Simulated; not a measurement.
Relaxation of `Sc1cc2sc(-c3cc4sc(-c5cc6sc(S)cc6s5)cc4s3)cc2s1` with RKS PBE-D4/def2-SVP.

```sh
$ dft run in.yaml --threads 2 --pin off --events-out ev --progress --plain --max-ram 32768MiB --backend cuda --devices 0, --max-vram 18GiB
```

```yaml
crystal:
  periodic: [false, false, false]
  atoms:
    - {symbol: S, position_ang: [-10.010630, 0.214230, -0.191000]}
    - {symbol: C, position_ang: [-8.259510, 0.208780, -0.194810]}
    - {symbol: C, position_ang: [-7.467230, -0.215790, 0.831620]}
    - {symbol: C, position_ang: [-6.106680, -0.087500, 0.502120]}
    - {symbol: S, position_ang: [-4.623920, -0.426420, 1.318870]}
    - {symbol: C, position_ang: [-3.703440, 0.130040, -0.071660]}
    - {symbol: C, position_ang: [-2.282760, 0.089620, -0.045550]}
    - {symbol: C, position_ang: [-1.472730, -0.345140, 0.976940]}
    - {symbol: C, position_ang: [-0.119150, -0.252920, 0.638790]}
    - {symbol: S, position_ang: [1.364120, -0.625460, 1.444340]}
    - {symbol: C, position_ang: [2.283080, -0.092970, 0.043430]}
    - {symbol: C, position_ang: [3.704020, -0.134720, 0.070330]}
    - {symbol: C, position_ang: [4.514570, -0.560190, 1.095460]}
    - {symbol: C, position_ang: [5.868660, -0.431150, 0.768910]}
    - {symbol: S, position_ang: [7.356260, -0.771760, 1.585940]}
    - {symbol: C, position_ang: [8.259000, -0.206010, 0.195830]}
    - {symbol: S, position_ang: [10.010680, -0.205390, 0.194550]}
    - {symbol: C, position_ang: [7.466450, 0.220090, -0.829930]}
    - {symbol: C, position_ang: [6.106370, 0.089750, -0.500330]}
    - {symbol: S, position_ang: [4.624450, 0.427010, -1.317900]}
    - {symbol: C, position_ang: [1.472990, 0.342830, -0.978680]}
    - {symbol: C, position_ang: [0.119170, 0.252280, -0.640160]}
    - {symbol: S, position_ang: [-1.364410, 0.623470, -1.445890]}
    - {symbol: C, position_ang: [-4.513980, 0.555480, -1.096860]}
    - {symbol: C, position_ang: [-5.868260, 0.429120, -0.768730]}
    - {symbol: S, position_ang: [-7.356700, 0.768280, -1.586530]}
    - {symbol: H, position_ang: [-10.143750, 0.804230, -1.377180]}
    - {symbol: H, position_ang: [-7.845290, -0.595950, 1.761550]}
    - {symbol: H, position_ang: [-1.848390, -0.709580, 1.915360]}
    - {symbol: H, position_ang: [4.135460, -0.938440, 2.026710]}
    - {symbol: H, position_ang: [10.143220, -0.796380, 1.380290]}
    - {symbol: H, position_ang: [7.843740, 0.601500, -1.759730]}
    - {symbol: H, position_ang: [1.852460, 0.706390, -1.916030]}
    - {symbol: H, position_ang: [-4.137860, 0.932670, -2.030070]}
basis:
  gaussian: {orbitals: def2-SVP, fitting: {mean_field: def2-universal-jkfit}}
hamiltonian: {xc: pbe, dispersion: d4}
scf: {lower_state_search: "off"}
output: {orbitals: {seedname: orbitals}}
relax: {f_tol: 0.03, max_steps: 70}
```

Hardware: 2 threads of AMD EPYC 7R13 on a shared host and a share (18 GiB) of an NVIDIA H100 80GB HBM3. Wall time 49 s, peak host memory 0.93 GiB.

Positions (Å) and forces (eV/Å) at steps 1, 2, 3, 4, 5, 6, 7, 8 of 12:

```xyz
34
step=1 energy=-105379.7930 eV
S   -10.011    0.214   -0.191   -0.270   -0.374    0.702
C    -8.260    0.209   -0.195   -0.759    0.304   -0.670
C    -7.467   -0.216    0.832    0.276   -0.113    0.284
C    -6.107   -0.087    0.502    0.180   -0.165    0.353
S    -4.624   -0.426    1.319    0.123   -0.136    0.300
C    -3.703    0.130   -0.072    0.191   -0.152    0.382
C    -2.283    0.090   -0.046   -0.196    0.164   -0.381
C    -1.473   -0.345    0.977    0.284   -0.071    0.163
C    -0.119   -0.253    0.639    0.235   -0.152    0.365
S     1.364   -0.625    1.444    0.114   -0.119    0.293
C     2.283   -0.093    0.043    0.192   -0.172    0.399
C     3.704   -0.135    0.070   -0.207    0.169   -0.392
C     4.515   -0.560    1.095    0.229   -0.074    0.144
C     5.869   -0.431    0.769    0.174   -0.176    0.406
S     7.356   -0.772    1.586    0.152   -0.085    0.235
C     8.259   -0.206    0.196    0.770   -0.303    0.673
S    10.011   -0.205    0.195    0.255    0.372   -0.701
C     7.466    0.220   -0.830   -0.262    0.107   -0.274
C     6.106    0.090   -0.500   -0.172    0.157   -0.358
S     4.624    0.427   -1.318   -0.132    0.138   -0.304
C     1.473    0.343   -0.979   -0.267    0.070   -0.159
C     0.119    0.252   -0.640   -0.223    0.152   -0.372
S    -1.364    0.623   -1.446   -0.109    0.120   -0.297
C    -4.514    0.555   -1.097   -0.256    0.070   -0.151
C    -5.868    0.429   -0.769   -0.187    0.181   -0.410
S    -7.357    0.768   -1.587   -0.129    0.092   -0.243
H   -10.144    0.804   -1.377   -0.129    0.363   -0.709
H    -7.845   -0.596    1.762   -0.337   -0.294    0.764
H    -1.848   -0.710    1.915   -0.334   -0.290    0.737
H     4.135   -0.938    2.027   -0.320   -0.301    0.748
H    10.143   -0.796    1.380    0.131   -0.364    0.708
H     7.844    0.602   -1.760    0.338    0.299   -0.758
H     1.852    0.706   -1.916    0.318    0.290   -0.739
H    -4.138    0.933   -2.030    0.327    0.292   -0.736
34
step=2 energy=-105380.0601 eV
S   -10.109    0.205   -0.194   -0.093   -0.167    0.285
C    -8.351    0.218   -0.196   -0.159    0.088   -0.185
C    -7.544   -0.210    0.840    0.104   -0.058    0.137
C    -6.172   -0.089    0.500   -0.018   -0.039    0.095
S    -4.678   -0.435    1.306    0.094   -0.085    0.225
C    -3.743    0.124   -0.081    0.046   -0.027    0.031
C    -2.308    0.082   -0.047   -0.057    0.006   -0.037
C    -1.485   -0.356    0.984    0.098   -0.039    0.100
C    -0.119   -0.256    0.643    0.014   -0.044    0.097
S     1.376   -0.621    1.443    0.086   -0.085    0.210
C     2.308   -0.085    0.045    0.054   -0.013    0.046
C     3.743   -0.127    0.081   -0.048    0.027   -0.039
C     4.566   -0.560    1.113    0.080   -0.043    0.089
C     5.932   -0.433    0.781   -0.012   -0.042    0.112
S     7.434   -0.770    1.589    0.109   -0.071    0.188
C     8.351   -0.214    0.198    0.161   -0.087    0.192
S    10.110   -0.199    0.197    0.086    0.168   -0.286
C     7.544    0.215   -0.838   -0.101    0.055   -0.135
C     6.172    0.091   -0.498    0.025    0.041   -0.093
S     4.678    0.436   -1.305   -0.100    0.089   -0.228
C     1.485    0.353   -0.986   -0.084    0.040   -0.097
C     0.119    0.254   -0.645   -0.013    0.042   -0.101
S    -1.376    0.618   -1.445   -0.083    0.089   -0.213
C    -4.566    0.555   -1.115   -0.095    0.051   -0.088
C    -5.932    0.432   -0.780    0.004    0.038   -0.118
S    -7.434    0.770   -1.588   -0.094    0.069   -0.191
H   -10.261    0.826   -1.383   -0.033    0.159   -0.265
H    -7.927   -0.589    1.789   -0.091   -0.071    0.190
H    -1.866   -0.730    1.937   -0.094   -0.072    0.185
H     4.181   -0.944    2.060   -0.080   -0.078    0.190
H    10.261   -0.821    1.385    0.033   -0.159    0.265
H     7.926    0.597   -1.786    0.092    0.071   -0.190
H     1.869    0.726   -1.938    0.084    0.073   -0.187
H    -4.183    0.937   -2.063    0.087    0.075   -0.185
34
step=3 energy=-105380.1088 eV
S   -10.134    0.126   -0.241   -0.063   -0.109    0.091
C    -8.376    0.209   -0.210   -0.039   -0.012   -0.040
C    -7.566   -0.211    0.838   -0.023    0.010   -0.010
C    -6.192   -0.104    0.490    0.016    0.021   -0.037
S    -4.691   -0.429    1.310    0.001    0.017   -0.052
C    -3.755    0.119   -0.091    0.028   -0.015    0.023
C    -2.315    0.074   -0.047   -0.030    0.011   -0.019
C    -1.487   -0.359    0.991   -0.017    0.001   -0.025
C    -0.119   -0.256    0.647   -0.004    0.010   -0.026
S     1.383   -0.614    1.453    0.007    0.015   -0.042
C     2.315   -0.077    0.046    0.031   -0.009    0.019
C     3.755   -0.120    0.090   -0.028    0.016   -0.022
C     4.581   -0.542    1.133   -0.019   -0.001   -0.024
C     5.950   -0.406    0.802    0.043    0.018   -0.037
S     7.459   -0.729    1.620   -0.065    0.027   -0.011
C     8.376   -0.205    0.212    0.037   -0.001    0.033
S    10.134   -0.120    0.244    0.058    0.123   -0.111
C     7.567    0.214   -0.837    0.023    0.001    0.013
C     6.192    0.105   -0.489   -0.018   -0.026    0.035
S     4.691    0.431   -1.310    0.000   -0.017    0.053
C     1.487    0.356   -0.993    0.015    0.001    0.025
C     0.119    0.253   -0.648    0.004   -0.010    0.027
S    -1.383    0.612   -1.454   -0.007   -0.016    0.041
C    -4.581    0.539   -1.135    0.021   -0.006    0.021
C    -5.950    0.405   -0.803   -0.041   -0.018    0.037
S    -7.459    0.726   -1.622    0.064   -0.018    0.017
H   -10.320    0.986   -1.278    0.034    0.087   -0.017
H    -7.954   -0.576    1.799   -0.002    0.033   -0.027
H    -1.872   -0.736    1.948   -0.004    0.007   -0.002
H     4.195   -0.921    2.089   -0.009    0.004   -0.002
H    10.320   -0.978    1.282   -0.029   -0.103    0.037
H     7.955    0.581   -1.796    0.002   -0.031    0.027
H     1.872    0.733   -1.949    0.006   -0.007    0.002
H    -4.195    0.914   -2.092    0.008   -0.002    0.003
34
step=4 energy=-105380.0671 eV rejected
S   -10.145    0.043   -0.288   -0.066    0.883   -0.689
C    -8.388    0.191   -0.229   -0.049   -0.123    0.091
C    -7.579   -0.212    0.832   -0.062    0.034   -0.117
C    -6.203   -0.115    0.479    0.060    0.059   -0.068
S    -4.699   -0.421    1.313   -0.055    0.078   -0.230
C    -3.761    0.116   -0.097    0.002   -0.018    0.053
C    -2.319    0.070   -0.047   -0.001    0.025   -0.038
C    -1.488   -0.359    0.995   -0.079    0.028   -0.098
C    -0.119   -0.255    0.649    0.005    0.032   -0.076
S     1.386   -0.608    1.460   -0.047    0.077   -0.199
C     2.319   -0.072    0.046    0.005   -0.020    0.030
C     3.761   -0.117    0.096   -0.002    0.018   -0.046
C     4.588   -0.527    1.148   -0.072    0.039   -0.087
C     5.959   -0.382    0.821    0.105    0.033   -0.091
S     7.471   -0.686    1.652   -0.179    0.080   -0.148
C     8.388   -0.188    0.230    0.047    0.117   -0.100
S    10.145   -0.038    0.291    0.064   -0.859    0.674
C     7.579    0.215   -0.831    0.062   -0.029    0.115
C     6.203    0.116   -0.479   -0.067   -0.062    0.066
S     4.699    0.424   -1.313    0.061   -0.081    0.234
C     1.488    0.356   -0.997    0.065   -0.026    0.096
C     0.119    0.251   -0.651   -0.004   -0.031    0.079
S    -1.386    0.606   -1.461    0.044   -0.080    0.200
C    -4.589    0.525   -1.150    0.086   -0.049    0.084
C    -5.959    0.380   -0.822   -0.096   -0.029    0.096
S    -7.471    0.682   -1.653    0.169   -0.076    0.156
H   -10.358    1.139   -1.162    0.130   -0.831    0.738
H    -7.971   -0.558    1.802    0.040    0.069   -0.147
H    -1.877   -0.734    1.955    0.043    0.042   -0.092
H     4.201   -0.899    2.110    0.025    0.042   -0.096
H    10.357   -1.130    1.168   -0.125    0.806   -0.723
H     7.973    0.562   -1.799   -0.041   -0.067    0.147
H     1.874    0.731   -1.957   -0.033   -0.043    0.094
H    -4.200    0.892   -2.112   -0.032   -0.039    0.094
34
step=5 energy=-105380.1247 eV
S   -10.141    0.106   -0.251   -0.017    0.013   -0.090
C    -8.382    0.184   -0.226   -0.001    0.027    0.050
C    -7.572   -0.212    0.831   -0.002   -0.018   -0.040
C    -6.196   -0.107    0.484    0.023   -0.004   -0.014
S    -4.696   -0.430    1.306   -0.006    0.031   -0.038
C    -3.757    0.115   -0.094   -0.006   -0.006    0.028
C    -2.317    0.073   -0.049    0.004    0.012   -0.021
C    -1.488   -0.363    0.989   -0.014    0.006   -0.017
C    -0.120   -0.258    0.646    0.006    0.005   -0.013
S     1.382   -0.617    1.452   -0.003    0.016   -0.036
C     2.317   -0.075    0.048   -0.003   -0.013    0.019
C     3.757   -0.117    0.093    0.005    0.005   -0.027
C     4.583   -0.535    1.139   -0.016    0.029   -0.004
C     5.953   -0.392    0.811    0.052    0.008   -0.011
S     7.462   -0.686    1.643   -0.054    0.005   -0.020
C     8.382   -0.183    0.227    0.003   -0.009   -0.042
S    10.141   -0.101    0.253    0.018   -0.013    0.089
C     7.572    0.217   -0.829    0.000    0.002    0.030
C     6.196    0.109   -0.483   -0.025    0.010    0.016
S     4.696    0.432   -1.306    0.007   -0.032    0.039
C     1.488    0.360   -0.990    0.010   -0.006    0.016
C     0.119    0.255   -0.647   -0.005   -0.004    0.014
S    -1.382    0.614   -1.454    0.002   -0.016    0.036
C    -4.583    0.531   -1.140    0.019   -0.027    0.005
C    -5.953    0.390   -0.812   -0.049   -0.004    0.014
S    -7.462    0.686   -1.642    0.050   -0.017    0.016
H   -10.320    1.058   -1.215    0.005   -0.025    0.103
H    -7.961   -0.556    1.799   -0.004    0.026   -0.029
H    -1.875   -0.739    1.945    0.003    0.004   -0.009
H     4.196   -0.912    2.095   -0.003    0.010   -0.006
H    10.321   -1.053    1.219   -0.006    0.024   -0.103
H     7.961    0.563   -1.796    0.004   -0.025    0.028
H     1.875    0.737   -1.947   -0.001   -0.004    0.010
H    -4.196    0.905   -2.097    0.001   -0.010    0.005
34
step=6 energy=-105380.1367 eV
S   -10.143    0.070   -0.274    0.012    0.241   -0.244
C    -8.386    0.182   -0.236    0.004   -0.071    0.047
C    -7.576   -0.215    0.822    0.011    0.052   -0.010
C    -6.199   -0.109    0.477    0.018   -0.019    0.003
S    -4.699   -0.421    1.306   -0.006    0.022   -0.025
C    -3.758    0.113   -0.097   -0.028   -0.012    0.015
C    -2.318    0.072   -0.050    0.025    0.003   -0.015
C    -1.490   -0.363    0.988   -0.011    0.004   -0.008
C    -0.120   -0.258    0.646    0.008    0.005    0.000
S     1.382   -0.616    1.452   -0.008    0.008   -0.024
C     2.318   -0.075    0.049   -0.024    0.000    0.014
C     3.758   -0.114    0.096    0.028    0.009   -0.015
C     4.583   -0.521    1.147   -0.014   -0.015   -0.013
C     5.954   -0.383    0.820    0.044    0.020    0.021
S     7.461   -0.670    1.656   -0.043    0.013   -0.005
C     8.386   -0.176    0.239   -0.003    0.038   -0.057
S    10.143   -0.064    0.277   -0.009   -0.248    0.252
C     7.576    0.218   -0.820   -0.012   -0.029    0.016
C     6.199    0.111   -0.477   -0.021    0.012   -0.005
S     4.699    0.424   -1.305    0.007   -0.022    0.026
C     1.489    0.360   -0.989    0.007   -0.004    0.007
C     0.120    0.255   -0.647   -0.008   -0.005    0.001
S    -1.382    0.614   -1.454    0.007   -0.008    0.025
C    -4.583    0.518   -1.148    0.017    0.010    0.012
C    -5.954    0.381   -0.820   -0.042   -0.024   -0.023
S    -7.461    0.665   -1.657    0.041    0.006    0.011
H   -10.335    1.122   -1.143    0.004   -0.210    0.244
H    -7.967   -0.545    1.793   -0.004    0.011   -0.035
H    -1.877   -0.740    1.944    0.009    0.006   -0.016
H     4.194   -0.894    2.104    0.004    0.021   -0.011
H    10.335   -1.117    1.146   -0.006    0.220   -0.251
H     7.968    0.550   -1.791    0.004   -0.009    0.036
H     1.877    0.737   -1.945   -0.007   -0.006    0.017
H    -4.194    0.887   -2.107   -0.006   -0.018    0.011
34
step=7 energy=-105380.1491 eV
S   -10.142    0.045   -0.298   -0.010    0.418   -0.314
C    -8.385    0.158   -0.259   -0.020    0.062    0.094
C    -7.577   -0.213    0.809    0.028   -0.043   -0.046
C    -6.199   -0.117    0.464    0.011    0.004    0.019
S    -4.701   -0.416    1.300   -0.002    0.006   -0.026
C    -3.758    0.103   -0.106   -0.029    0.023    0.022
C    -2.318    0.067   -0.056    0.024    0.003   -0.007
C    -1.491   -0.362    0.986   -0.010   -0.001   -0.008
C    -0.121   -0.256    0.646    0.005    0.001    0.002
S     1.380   -0.611    1.457   -0.010    0.013   -0.017
C     2.318   -0.070    0.054   -0.024   -0.007    0.004
C     3.757   -0.107    0.104    0.029   -0.017   -0.017
C     4.581   -0.507    1.159   -0.018    0.037    0.009
C     5.953   -0.363    0.837    0.042   -0.006    0.025
S     7.457   -0.638    1.681   -0.040    0.009   -0.007
C     8.385   -0.162    0.258    0.025    0.023   -0.058
S    10.142   -0.044    0.299    0.014   -0.417    0.311
C     7.577    0.222   -0.806   -0.034   -0.018    0.015
C     6.199    0.118   -0.464   -0.010    0.020   -0.012
S     4.701    0.418   -1.300    0.003   -0.011    0.023
C     1.491    0.359   -0.987    0.008    0.000    0.007
C     0.121    0.253   -0.648   -0.005    0.000   -0.001
S    -1.380    0.608   -1.458    0.009   -0.013    0.017
C    -4.581    0.501   -1.162    0.019   -0.026   -0.003
C    -5.953    0.361   -0.838   -0.041    0.023   -0.013
S    -7.457    0.647   -1.678    0.036   -0.067   -0.012
H   -10.354    1.206   -1.028    0.041   -0.401    0.306
H    -7.971   -0.530    1.783   -0.008    0.008   -0.036
H    -1.880   -0.737    1.942    0.009    0.003   -0.018
H     4.190   -0.864    2.122    0.007    0.008   -0.020
H    10.355   -1.203    1.031   -0.043    0.396   -0.305
H     7.971    0.543   -1.778    0.008   -0.013    0.033
H     1.880    0.734   -1.944   -0.007   -0.004    0.018
H    -4.190    0.858   -2.124   -0.008   -0.012    0.016
34
step=8 energy=-105380.1806 eV
S   -10.133    0.025   -0.340   -0.069    0.142   -0.064
C    -8.381    0.171   -0.282    0.024   -0.028    0.002
C    -7.575   -0.201    0.788   -0.004    0.002   -0.051
C    -6.198   -0.121    0.445    0.009    0.012    0.024
S    -4.703   -0.399    1.294   -0.008    0.004    0.004
C    -3.756    0.098   -0.116   -0.006   -0.003   -0.012
C    -2.316    0.063   -0.063    0.012    0.001   -0.002
C    -1.493   -0.372    0.978   -0.007    0.002   -0.001
C    -0.122   -0.260    0.644    0.006   -0.005    0.005
S     1.376   -0.618    1.456    0.006    0.005   -0.005
C     2.316   -0.066    0.061   -0.012   -0.003    0.002
C     3.756   -0.100    0.115    0.005    0.003    0.012
C     4.574   -0.475    1.182   -0.003    0.015    0.005
C     5.948   -0.334    0.866   -0.017   -0.014    0.003
S     7.444   -0.606    1.716    0.016   -0.004   -0.018
C     8.381   -0.168    0.284   -0.024    0.036    0.000
S    10.132   -0.021    0.341    0.068   -0.139    0.065
C     7.575    0.206   -0.786    0.005   -0.010    0.047
C     6.198    0.122   -0.444   -0.010   -0.007   -0.023
S     4.703    0.401   -1.293    0.008   -0.004   -0.004
C     1.493    0.369   -0.980    0.006   -0.002    0.001
C     0.122    0.257   -0.646   -0.006    0.005   -0.006
S    -1.376    0.616   -1.458   -0.006   -0.004    0.006
C    -4.574    0.471   -1.184    0.003   -0.013   -0.004
C    -5.948    0.333   -0.866    0.018    0.016   -0.001
S    -7.444    0.606   -1.716   -0.017   -0.003    0.015
H   -10.406    1.272   -0.847    0.062   -0.141    0.093
H    -7.978   -0.507    1.762   -0.006    0.011   -0.012
H    -1.884   -0.757    1.929    0.001    0.002   -0.007
H     4.179   -0.816    2.148   -0.001    0.006    0.004
H    10.406   -1.267    0.850   -0.061    0.138   -0.093
H     7.978    0.516   -1.759    0.006   -0.013    0.011
H     1.883    0.754   -1.931    0.000   -0.002    0.007
H    -4.179    0.809   -2.151    0.001   -0.005   -0.004
```

Single mean-field runs in def2-SVP are fitted with def2-universal-jkfit.
